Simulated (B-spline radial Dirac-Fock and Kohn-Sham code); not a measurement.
# Ionisation cross sections of Ti⁺ by electron impact

System: the Ti⁺ ion, configuration [Ar] 3d2 4s1.

Input of the calculation (task.json; shells as n, l, electrons):

```json
{"items": [{
  "Z": 22,
  "q": 1,
  "cfg": [[1, 0, 2], [2, 0, 2], [2, 1, 6], [3, 0, 2], [3, 1, 6], [3, 2, 2], [4, 0, 1]],
  "A": 48,
  "rrms": 3.5921,
  "do": "impact",
  "T": [10.0, 15.0, 20.0, 30.0, 40.0, 50.0, 70.0, 100.0, 150.0, 200.0, 300.0, 500.0, 1000.0, 2000.0, 3000.0, 5000.0, 10000.0, 15000.0, 20000.0, 30000.0, 50000.0, 100000.0, 200000.0, 300000.0, 1000000.0],
  "ie": 13.5755
}]}
```

Run with: `python xray2_run.py task.json out`

Level of theory: the relativistic binary-encounter-Bethe (RBEB) model with Dirac-Fock orbital kinetic energies; direct ionisation only; a radial atomic solver. For shells bound by less than 100 eV the term U + B of the denominator is divided by n when n is 3 or more, and by 2 for n = 1, 2 in singly charged ions. Excitation-autoionisation and multiple ionisation are left out; it is a semi-empirical estimate, least reliable for totals near the maximum.

Orbital inputs (open shells are filled statistically over j, and the NIST value is set on the highest orbital of the configuration average):

| subshell | N | B (eV) | source of B | U (eV) |
| --- | --- | --- | --- | --- |
| 1s | 2 | 5027.3 | Dirac-Fock −ε | 6432.3 |
| 2s | 2 | 596.7 | Dirac-Fock −ε | 1137.0 |
| 2p1/2 | 2 | 496.3 | Dirac-Fock −ε | 1099.8 |
| 2p3/2 | 4 | 490.4 | Dirac-Fock −ε | 1077.3 |
| 3s | 2 | 86.39 | Dirac-Fock −ε | 221.8 |
| 3p1/2 | 2 | 56.75 | Dirac-Fock −ε | 188.6 |
| 3p3/2 | 4 | 56.04 | Dirac-Fock −ε | 185.3 |
| 3d3/2 | 0.8 | 18.05 | Dirac-Fock −ε | 106.8 |
| 3d5/2 | 1.2 | 18.01 | Dirac-Fock −ε | 106.3 |
| 4s | 1 | 13.58 | NIST ionisation energy | 23.24 |

Inner-shell cross sections in barn (the model is not trusted for the total of d- and f-block atoms):

| T (eV) | K | L1 | L2 | L3 |
| --- | --- | --- | --- | --- |
| 500 | – | – | 468 | 2560 |
| 1000 | – | 30100 | 54100 | 113000 |
| 2000 | – | 57000 | 82500 | 170000 |
| 3000 | – | 60500 | 83300 | 171000 |
| 5000 | – | 55500 | 73500 | 150000 |
| 10000 | 629 | 41400 | 53200 | 108000 |
| 15000 | 859 | 32900 | 41700 | 84800 |
| 20000 | 930 | 27500 | 34600 | 70400 |
| 30000 | 929 | 21000 | 26300 | 53500 |
| 50000 | 827 | 14900 | 18500 | 37600 |
| 100000 | 640 | 9500 | 11800 | 23900 |
| 200000 | 491 | 6500 | 8030 | 16300 |
| 300000 | 434 | 5490 | 6770 | 13700 |
| 1e+06 | 383 | 4410 | 5410 | 11000 |
